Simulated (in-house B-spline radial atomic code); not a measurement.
Radial electron density of the polonium ion Po³⁺, [Xe] 4f14 5d10 6s2 6p1. Method: Dirac-Kohn-Sham HSE06, spherical fractional occupations, Fermi nucleus of rms radius 5.5628 fm. Calculated with a B-spline radial code for spherical atoms.

Caution: exact exchange at fractional occupations of open shells leaves self-interaction of up to several eV.

Columns: r (bohr), 4πr²n(r) (electrons per bohr), bar.

```
0.000372    3.268 #
0.000465    4.612 #
0.000581    6.467 ##
0.000727    9.028 ###
0.000909     12.5 ###
 0.00114    17.23 #####
 0.00142    23.28 ######
 0.00178    31.34 #########
 0.00222    41.29 ###########
 0.00277    53.41 ###############
 0.00347     67.8 ###################
 0.00434    83.46 #######################
 0.00542    99.04 ############################
 0.00678    112.7 ###############################
 0.00847    121.9 ##################################
  0.0106    124.7 ###################################
  0.0132      121 ##################################
  0.0165    113.9 ################################
  0.0207      110 ###############################
  0.0259    116.3 ################################
  0.0323    133.6 #####################################
  0.0404    152.9 ###########################################
  0.0505    158.2 ############################################
  0.0632      144 ########################################
   0.079    127.5 ###################################
  0.0987    131.7 #####################################
   0.123    148.6 #########################################
   0.154    142.1 ########################################
   0.193    106.1 ##############################
   0.241    86.67 ########################
   0.301    98.52 ###########################
   0.377    98.62 ###########################
   0.471    68.38 ###################
   0.589    39.56 ###########
   0.736    29.51 ########
    0.92    24.85 #######
    1.15    16.96 #####
    1.44    9.336 ###
     1.8    4.739 #
    2.25    2.252 #
    2.81   0.8785 
    3.51   0.2452 
    4.39  0.04293 
    5.49 0.004096 
    6.86 0.0001825 
    8.58 2.93e-06
```

On this grid the curve has 4 maxima, near 0.0106, 0.0505, 0.123, 0.377 bohr.

The 6p1/2 radial function P(r) = rR(r), positive near the nucleus, with its small component Q(r) (sign convention: Q ≈ (P' + κP/r)/2c):

```tsv
r (bohr)	P	Q
0.000238	0.001255	0.003782
0.000372	0.001956	0.005375
0.000581	0.00299	0.007571
0.000909	0.004596	0.01058
0.00142	0.007177	0.01458
0.00222	0.01149	0.01973
0.00347	0.01884	0.02591
0.00542	0.03136	0.03242
0.00847	0.05188	0.03747
0.0132	0.0817	0.03769
0.0207	0.115	0.02858
0.0323	0.1238	0.008535
0.0505	0.05722	-0.01455
0.079	-0.0967	-0.0207
0.123	-0.1718	-0.001108
0.193	0.05492	0.01505
0.301	0.2503	0.001144
0.471	-0.1207	-0.01011
0.736	-0.3806	5.792e-05
1.15	0.1965	0.006242
1.8	0.7648	0.002442
2.81	0.5703	-0.0006149
4.39	0.143	-0.0004203
6.86	0.008189	-3.278e-05
```

Cost: the run behind this needed 9.2 s of wall time on one thread (processor not recorded).
